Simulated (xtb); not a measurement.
C$_{2}$H$_{5}$ (SMILES [CH2-]C), charge -1, singlet, from a rough starting geometry.

The xtb input:
```
$ xtb mol.xyz --gfn 2 --chrg -1 --opt vtight --json

# file mol.xyz
7

C      0.05365131     0.21747132     0.92567734
C      0.02390379     0.18078960    -0.57377712
H     -0.87869368    -0.35625039     1.30143781
H      0.84687752    -0.35990241     1.33900749
H      0.00618902    -0.88560072    -1.00997009
H     -0.83965550     0.64273528    -0.96060829
H      0.87429534     0.70723190    -0.91577274
```

### Question
Estimate the total energy at the end of the optimisation that GFN2-xTB (xtb) returns for this input.

### Answer
-6.890423 Ha

### Question
What is the computed HOMO-LUMO gap (GFN2-xTB)?

### Answer
9.52 eV
